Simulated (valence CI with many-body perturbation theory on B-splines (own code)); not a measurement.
## Forbidden lines of Fm LXXXVIII

Calculated by valence CI with perturbative core correlation (CI+MBPT): three valence electrons over a frozen Dirac-Fock core [Ne], a basis of 11 s, 11 p, 9 d, 7 f, 5 g, 2 h, 1 i functions for each j, with the one-electron correlation potential Σ1 (screened to all orders), the two-electron term Σ2, the three-electron term Σ3, Breit, model QED; selected single and double excitations, second order for the rest (own B-spline code, finite nucleus).

No measured spectrum was set against this ion. As an estimate, large intervals hold to a few tenths of a per cent, small ones and those within an open d or f shell to about a per cent.

Lines 1 to 12 of 12 in falling wavelength, among levels below 4653.3 eV, chosen from the decays that carry over 1 % of a level's rate. Wavelengths and rates use the calculated energies. Electric multipoles are in the length gauge, E1 and E2 with the static RPA response of the core. Weak lines are less certain than strong ones. Lines between different terms over intervals too small for the method are left out, as are lines whose strength nearly cancels.

Levels are named by their leading jj configuration (3d3/2^4 stands for four electrons in 3d with j = 3/2), which in mixed levels can hold well under half, so a name can repeat and another be missing. Letters in brackets count levels of one name in rising energy.

| λ vac (Å) | Upper | Lower | Type | A (s⁻¹) | Branch % |
| --- | --- | --- | --- | --- | --- |
| 7.899 | (3s 3p3/2 3d5/2) J=9/2 | (3s 3p1/2 3d5/2) J=7/2 | M1 | 1.78e+10 | 88.1 |
| 7.899 | (3s 3p3/2 3d5/2) J=9/2 | (3s 3p1/2 3d5/2) J=7/2 | E2 | 6.98e+08 | 3.4 |
| 7.874 | (3s 3p1/2 3p3/2) J=3/2 [a] | (3s 3p1/2^2) J=1/2 | M1 | 1.87e+10 | 5.8 |
| 7.782 | (3s 3p3/2 3d5/2) J=9/2 | (3s 3p1/2 3d5/2) J=5/2 [a] | E2 | 1.33e+09 | 6.6 |
| 7.737 | (3s 3p1/2 3p3/2) J=5/2 | (3s 3p1/2^2) J=1/2 | E2 | 1.81e+09 | 4.8 |
| 7.638 | (3s^2 3p3/2) J=3/2 | (3s^2 3p1/2) J=1/2 | M1 | 1.80e+10 | 46.7 |
| 7.638 | (3s^2 3p3/2) J=3/2 | (3s^2 3p1/2) J=1/2 | E2 | 2.26e+09 | 5.9 |
| 5.736 | (3s 3p1/2 3d3/2) J=3/2 [a] | (3s^2 3p1/2) J=1/2 | E2 | 1.63e+09 | 1.2 |
| 5.656 | (3s 3p1/2 3d3/2) J=5/2 | (3s^2 3p1/2) J=1/2 | E2 | 6.05e+09 | 9.4 |
| 5.588 | (3p1/2^2 3d3/2) J=3/2 | (3s 3p1/2^2) J=1/2 | E2 | 9.60e+09 | 3.0 |
| 4.846 | (3s 3p1/2 3d5/2) J=5/2 [b] | (3s^2 3p1/2) J=1/2 | E2 | 2.22e+10 | 1.6 |
| 4.821 | (3p1/2^2 3d5/2) J=5/2 | (3s 3p1/2^2) J=1/2 | E2 | 1.91e+10 | 1.3 |

The calculation behind this needed 96 s of wall time on one thread of Arm Neoverse V1. The host was shared with other jobs, which can slow a run.
